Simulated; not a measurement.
BH3 adduct: PBE0-D4/def2-TZVP single points on relaxed structures, gas phase. Core potentials for Te, no spin–orbit coupling. Binding counts from free atoms in the multiplicity of their measured ground term, without zero-point energy. The structures are stationary points that may keep the symmetry of their start. Remarks come from the PBE and PBE0 runs and from stability tests at other levels; not every state was tested. HOMO above LUMO (over both spins in singlets and doublets, within one spin in higher multiplets; at PBE or PBE0), or a gap under 0.15 eV within one spin, warns that the state may not be the lowest or that an electron is smeared out.

```json
{"species": "B(CO)H3 (CH3BO)", "atoms": "6", "state": "singlet", "geometry": "PBE-D4/def2-TZVP", "HOMO (eV)": "-9.59", "LUMO (eV)": "-1.52", "gap (eV)": "8.07", "vertical IE (eV)": "12.16", "binding per atom (eV)": "4.13", "point group (within 0.1 Å)": "–", "remarks": "gap within one spin near zero at PBE or PBE0 (+1 doublet)"}
{"species": "B(H2O)H3 (BOH5)", "atoms": "7", "state": "singlet", "geometry": "r2SCAN-D4/def2-TZVP", "HOMO (eV)": "-8.19", "LUMO (eV)": "-0.37", "gap (eV)": "7.82", "vertical IE (eV)": "10.94", "binding per atom (eV)": "3.23", "point group (within 0.1 Å)": "Cs", "remarks": "–"}
{"species": "B(H2S)H3 (BH5S)", "atoms": "7", "state": "singlet", "geometry": "B3LYP-D4/def2-TZVP", "HOMO (eV)": "-8.41", "LUMO (eV)": "-0.34", "gap (eV)": "8.07", "vertical IE (eV)": "10.89", "binding per atom (eV)": "2.97", "point group (within 0.1 Å)": "Cs", "remarks": "gap within one spin near zero at PBE or PBE0 (+1 doublet)"}
{"species": "B(NH3)H3 (BNH6)", "atoms": "8", "state": "singlet", "geometry": "r2SCAN-D4/def2-TZVP", "HOMO (eV)": "-7.80", "LUMO (eV)": "-0.01", "gap (eV)": "7.79", "vertical IE (eV)": "10.48", "binding per atom (eV)": "3.30", "point group (within 0.1 Å)": "C3v", "remarks": "gap within one spin near zero at PBE or PBE0 (+1 doublet)"}
{"species": "B(PH3)H3 (BPH6)", "atoms": "8", "state": "singlet", "geometry": "PBE0-D4/def2-TZVP", "HOMO (eV)": "-8.62", "LUMO (eV)": "0.43", "gap (eV)": "9.05", "vertical IE (eV)": "11.02", "binding per atom (eV)": "2.97", "point group (within 0.1 Å)": "C3v", "remarks": "–"}
{"species": "B(PF3)H3 (BPH3F3)", "atoms": "8", "state": "singlet", "geometry": "B3LYP-D4/def2-SVP", "HOMO (eV)": "-9.80", "LUMO (eV)": "-0.24", "gap (eV)": "9.56", "vertical IE (eV)": "12.29", "binding per atom (eV)": "3.62", "point group (within 0.1 Å)": "C3v", "remarks": "–"}
{"species": "B(AsH3)H3 (BAsH6)", "atoms": "8", "state": "singlet", "geometry": "B3LYP-D4/def2-TZVP", "HOMO (eV)": "-8.67", "LUMO (eV)": "0.09", "gap (eV)": "8.76", "vertical IE (eV)": "10.95", "binding per atom (eV)": "2.81", "point group (within 0.1 Å)": "C3v", "remarks": "–"}
{"species": "B(CNMe)H3 (C2H6BN)", "atoms": "10", "state": "singlet", "geometry": "r2SCAN-D4/def2-SVP", "HOMO (eV)": "-8.09", "LUMO (eV)": "-0.25", "gap (eV)": "7.84", "vertical IE (eV)": "10.37", "binding per atom (eV)": "3.98", "point group (within 0.1 Å)": "C3v", "remarks": "gap within one spin near zero at PBE or PBE0 (+1 doublet)"}
{"species": "B(NCMe)H3 (C2H6BN)", "atoms": "10", "state": "singlet", "geometry": "r2SCAN-D4/def2-SVP", "HOMO (eV)": "-7.62", "LUMO (eV)": "-0.49", "gap (eV)": "7.13", "vertical IE (eV)": "9.95", "binding per atom (eV)": "4.01", "point group (within 0.1 Å)": "–", "remarks": "gap within one spin near zero at PBE or PBE0 (+1 doublet), HOMO above LUMO (+1 doublet)"}
{"species": "B(NH2Me)H3 (CH8BN)", "atoms": "11", "state": "singlet", "geometry": "PBE-D4/def2-TZVP", "HOMO (eV)": "-7.72", "LUMO (eV)": "0.22", "gap (eV)": "7.94", "vertical IE (eV)": "10.29", "binding per atom (eV)": "3.55", "point group (within 0.1 Å)": "Cs", "remarks": "gap within one spin near zero at PBE or PBE0 (+1 doublet)"}
{"species": "B(SMe2)H3 (C2H9BS)", "atoms": "13", "state": "singlet", "geometry": "r2SCAN-D4/def2-SVP", "HOMO (eV)": "-7.83", "LUMO (eV)": "0.39", "gap (eV)": "8.21", "vertical IE (eV)": "9.95", "binding per atom (eV)": "3.61", "point group (within 0.1 Å)": "Cs", "remarks": "gap within one spin near zero at PBE or PBE0 (+1 doublet)"}
{"species": "B(OMe2)H3 (C2H9BO)", "atoms": "13", "state": "singlet", "geometry": "PBE-D4/def2-SVP", "HOMO (eV)": "-7.80", "LUMO (eV)": "0.65", "gap (eV)": "8.45", "vertical IE (eV)": "10.21", "binding per atom (eV)": "3.67", "point group (within 0.1 Å)": "Cs", "remarks": "–"}
{"species": "B(SeMe2)H3 (C2H9BSe)", "atoms": "13", "state": "singlet", "geometry": "PBE0-D4/def2-SVP", "HOMO (eV)": "-7.68", "LUMO (eV)": "-0.01", "gap (eV)": "7.67", "vertical IE (eV)": "9.73", "binding per atom (eV)": "3.54", "point group (within 0.1 Å)": "Cs", "remarks": "gap within one spin near zero at PBE or PBE0 (+1 doublet)"}
{"species": "B(TeMe2)H3 (C2H9BTe)", "atoms": "13", "state": "singlet", "geometry": "B3LYP-D4/def2-SVP", "HOMO (eV)": "-7.15", "LUMO (eV)": "-0.93", "gap (eV)": "6.22", "vertical IE (eV)": "9.08", "binding per atom (eV)": "3.48", "point group (within 0.1 Å)": "Cs", "remarks": "–"}
```

The gap (eV) runs from 6.22 (B(TeMe2)H3) to 9.56 (B(PF3)H3). The vertical IE (eV) runs from 9.08 (B(TeMe2)H3) to 12.29 (B(PF3)H3).

Cost: 56 of the runs behind this (inputs of 6 to 13 atoms) took 0.5 to 32 s of wall time each (median 4.5 s), on 2 to 4 threads of various AMD EPYC, Arm Neoverse and Intel Xeon processors. Of these: PBE0-D4/def2-TZVP relaxation (8 atoms), 2.5 s on 4 threads; PBE-D4/def2-TZVP relaxation (2 runs, 6 to 11 atoms), 4 to 4.8 s each on 2 to 4 threads; PBE0-D4/def2-TZVP single point (42 runs, 6 to 13 atoms), 0.5 to 32 s each on 2 to 4 threads; PBE0-D4/def2-SVP relaxation (13 atoms), 9 s on 4 threads; r2SCAN-D4/def2-SVP relaxation (3 runs, 10 to 13 atoms), 7.5 to 18 s each on 4 threads; B3LYP-D4/def2-SVP relaxation (2 runs, 8 to 13 atoms), 7.5 to 23 s each on 4 threads. Launch command of the longest: `dft run in.yaml --threads 4 --pin off --events-out ev --progress --plain --max-ram 3916MiB`. Each time covers all that its run computed. The hosts were shared with other jobs. The program was a development build.
